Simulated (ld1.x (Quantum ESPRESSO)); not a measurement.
**In (Z = 49) ultrasoft: all-electron and pseudo phase curves**

```
Element                 : indium
Generator               : ld1.x (Quantum ESPRESSO) 7.5
Type                    : ultrasoft
Functional              : LDA (PZ)
Relativity              : scalar-relativistic
Frozen core             : [Kr]
Valence charge          : 13
Reference configuration : 4d10 5s1.75 5p1.25
Partial waves           : 5s (bound): rcut 1.45, rcutus 2.00 bohr; 5s channel at -0.05 Ry: rcut 1.45, rcutus 2.00 bohr; 5p (bound): rcut 1.80, rcutus 2.10 bohr; 5p channel at 1.9 Ry: rcut 1.80, rcutus 2.10 bohr; 4d (bound): rcut 1.90, rcutus 2.00 bohr; 4d channel at 1.35 Ry: rcut 1.90, rcutus 2.00 bohr
Local potential         : all-electron potential smoothed inside 1.95 bohr (lloc = -2)
Core correction         : none
Augmentation charge     : built from norm-conserving waves at rcut, not smoothed further
```

The phase is arctan(r·u′/u) with u = r·R(r), unwrapped; energies in Ry, scanned from -3 to 5 Ry. A pole is an energy at which the radial function vanishes at the test radius. The pseudo phase is shifted by a multiple of π to meet the all-electron one at the reference energy, and phase errors are pseudo minus all-electron; the curves can meet again beyond the range given. Levels narrower than the energy grid can be missing from the lists of poles.

| channel | radius (bohr) | reference energy (Ry) | poles, all-electron | poles, pseudo | unbroken range about the reference energy with phases within 0.05 rad | phase error 1 Ry above the reference energy (rad) |
| --- | --- | --- | --- | --- | --- | --- |
| s | 2.29 | -0.64 | 2.25 | 1.61, 2.44 | below 1.6 | -0.000 |
| p | 2.29 | -0.21 | 3.81 | 3.60, 4.73 | below 3.9 | -0.001 |
| d | 2.29 | -1.41 | -1.15 | -1.10 | -1.5 to -0.9 | +0.078 |

A Bessel basis up to 400 Ry misses an occupied level by 1.35 Ry, so cutoffs and ghosts were not judged.

Phases in the d channel:

| E (Ry) | all-electron | pseudo |
| --- | --- | --- |
| -3.00 | 1.288 | 1.328 |
| -2.52 | 1.238 | 1.290 |
| -2.04 | 1.109 | 1.188 |
| -1.56 | -0.266 | -0.135 |
| -1.08 | -1.614 | -1.582 |
| -0.60 | -1.755 | -1.689 |
| -0.12 | -1.831 | -1.733 |
| 0.36 | -1.905 | -1.762 |
| 0.84 | -1.999 | -1.787 |
| 1.32 | -2.145 | -1.810 |
| 1.80 | -2.421 | -1.835 |
| 2.28 | -2.991 | -1.862 |
| 2.76 | -3.734 | -1.894 |
| 3.24 | -4.168 | -1.933 |
| 3.72 | -4.377 | -1.981 |
| 4.20 | -4.492 | -2.045 |
| 4.68 | -4.565 | -2.132 |

Timing: the run behind this took 4.4 s of wall time on one thread (processor not recorded).
